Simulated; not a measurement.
Species: U+. Configuration: [Rn] 5f1 7s2 7p2 (not the ground configuration).

All-electron calculation, Dirac Kohn-Sham, LDA (Slater exchange, Perdew-Wang correlation), spin-unpolarised, spherical densities, point nucleus; open shells fill j = l - 1/2 first. Program: a radial shooting solver on a logarithmic mesh with Libxc functionals.

Energy parts (eV):
total: -763767.99
kinetic: 937133.32
electron-nucleus: -1971259.54
Hartree: 282969.33
exchange-correlation: -12611.09

Orbitals (lengths in bohr, moments of r in powers of bohr; r(max) is where P^2 peaks):
orbital  occ.  eigenvalue (eV)   <1/r>    r(max)  small-component weight
1s1/2       2        -115771.5   123.0  0.008117                1.28e-01
2s1/2       2        -21640.71   31.06   0.04855                3.00e-02
2p1/2       2        -20868.38   30.95   0.03464                3.02e-02
2p3/2       4        -17042.67   22.78   0.04359                2.55e-02
3s1/2       2        -5479.655   11.29    0.1370                1.03e-02
3p1/2       2        -5128.955   11.19    0.1269                1.03e-02
3p3/2       4        -4247.580   9.026    0.1447                8.89e-03
3d3/2       4        -3692.264   8.932    0.1112                8.78e-03
3d5/2       6        -3513.434   8.496    0.1159                8.44e-03
4s1/2       2        -1412.388   4.841    0.3050                3.74e-03
4p1/2       2        -1254.648   4.727    0.3009                3.64e-03
4p3/2       4        -1024.548   3.980    0.3356                3.11e-03
4d3/2       4        -773.3319   3.802    0.3232                2.90e-03
4d5/2       6        -731.0304   3.649    0.3332                2.77e-03
4f5/2       6        -400.6612   3.383    0.2831                2.43e-03
4f7/2       8        -389.6356   3.325    0.2874                2.38e-03
5s1/2       2        -331.7532   2.152    0.6335                1.21e-03
5p1/2       2        -270.3793   2.040    0.6518                1.12e-03
5p3/2       4        -215.3725   1.764    0.7239                9.33e-04
5d3/2       4        -125.4267   1.546    0.7822                7.45e-04
5d5/2       6        -117.1921   1.489    0.8057                7.05e-04
6s1/2       2         -66.3209  0.9363     1.330                3.17e-04
6p1/2       2         -47.5623  0.8418     1.439                2.62e-04
6p3/2       4         -37.2208  0.7318     1.614                2.10e-04
5f5/2       1         -23.0254   1.017     1.021                3.53e-04
5f7/2       0         -21.9899  0.9970     1.038                3.41e-04
7s1/2       2         -13.4036  0.3873     3.002                6.48e-05
7p1/2       2          -9.0426  0.3268     3.488                4.67e-05
7p3/2       0          -7.4927  0.2893     3.929                3.78e-05

The highest occupied level is 7p1/2 at -9.043 eV. The configuration is held as typed, so some empty levels lie below it. The density falls to 0.001 e/bohr^3 at r = 5.37 bohr.

Time and hardware: the calculation behind this took 0.19 s of wall time on one thread (processor not recorded).
